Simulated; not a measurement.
Input:

Input:
```yaml
crystal:
  periodic: [false, false, false]
  atoms:
    - {symbol: W, position_ang: [0.14753708, -0.07594046, 0.18022181]}
    - {symbol: O, position_ang: [1.60724901, -0.77887845, -0.36763259]}
    - {symbol: O, position_ang: [-0.62096651, -1.08500986, 1.32748219]}
    - {symbol: Cl, position_ang: [-1.10635317, 1.20768825, -1.23618887]}
basis:
  gaussian:
    orbitals: def2-SVP
magnetization: {spin_polarized: true, initial_magnetization: 1}
correlation: {method: ccsd_t, electrons: outside_noble_gas}
```

Q: Predict the final energy.

A: -676.14981 Eh (CCSD(T)/def2-SVP). The basis has 78 functions.

The spin state was set by rule; other spins were not relaxed.

The determinant is spin-contaminated: <S^2> is 1.12 against 0.75 for a pure state.
